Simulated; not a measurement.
Ce(fmdH)3 (C3H9CeN6). Charge 0, multiplicity 2. Geometry r2SCAN-D4/def2-SVP.

```xyz
19

Ce    0.001   -0.007    0.005
N    -1.437   -1.699    1.119
C    -2.439   -1.505    0.272
N    -2.304   -0.609   -0.697
H    -1.631   -2.401    1.827
H    -3.382   -2.086    0.375
H    -3.120   -0.528   -1.295
N     2.275   -0.966    0.293
C     2.383   -1.272   -0.993
N     1.374   -1.003   -1.810
H     3.097   -1.206    0.840
H     3.311   -1.747   -1.382
H     1.548   -1.268   -2.775
N     0.006    1.844    1.661
C     0.055    2.777    0.719
N     0.089    2.410   -0.555
H    -0.017    2.219    2.605
H     0.068    3.855    0.995
H     0.124    3.191   -1.204
```

In the def2 sets Ce takes a core potential; there is no spin–orbit coupling. With an open 4f shell the SCF may have ended on a state above the lowest.

Estimate the α-spin orbital energies around the gap (eV) with PBE-D4/def2-SVP, PBE-D4/def2-TZVP, r2SCAN-D4/def2-TZVP, B97M-V/def2-TZVP, PBE0-D4/def2-SVP.


| orbital | PBE-D4/def2-SVP | PBE-D4/def2-TZVP | r2SCAN-D4/def2-TZVP | B97M-V/def2-TZVP | PBE0-D4/def2-SVP |
| --- | --- | --- | --- | --- | --- |
| HOMO−5 | -5.67 | -5.90 | -6.19 | -6.35 | -7.14 |
| HOMO−4 | -5.67 | -5.90 | -6.19 | -6.35 | -7.14 |
| HOMO−3 | -4.79 | -5.08 | -5.29 | -5.31 | -6.01 |
| HOMO−2 | -4.79 | -5.08 | -5.29 | -5.31 | -6.01 |
| HOMO−1 | -4.68 | -4.96 | -5.18 | -5.19 | -5.90 |
| HOMO | -2.30 | -2.61 | -2.71 | -2.81 | -5.14 |
| LUMO | -1.64 | -1.95 | -1.38 | -1.07 | 0.48 |
| LUMO+1 | -1.62 | -1.93 | -1.34 | -1.02 | 0.49 |
| LUMO+2 | -1.62 | -1.93 | -1.33 | -1.02 | 0.49 |
| LUMO+3 | -1.34 | -1.64 | -0.68 | -0.49 | 0.64 |
| LUMO+4 | -1.33 | -1.64 | -0.68 | -0.49 | 0.76 |
| LUMO+5 | -1.33 | -1.64 | -0.64 | -0.41 | 0.76 |
| β HOMO | -4.69 | -4.97 | -5.19 | -5.20 | -5.90 |
| β LUMO | -1.09 | -1.41 | -0.50 | -0.38 | 0.50 |

Wall time of the runs with 19 atoms in the input: PBE-D4/def2-SVP single point, 43 s; PBE0-D4/def2-SVP single point, 73 s; PBE-D4/def2-TZVP single point, 1.9 min; r2SCAN-D4/def2-TZVP single point, 3.2 min; B97M-V/def2-TZVP single point, 5.9 min. They ran on 4 threads of Arm Neoverse V1. Launch command: `dft run in.yaml --threads 4 --pin off --events-out ev --progress --plain --max-ram 6963MiB`. Each time covers all that its run computed. The hosts were shared, so the times are rough. The program was a development build.
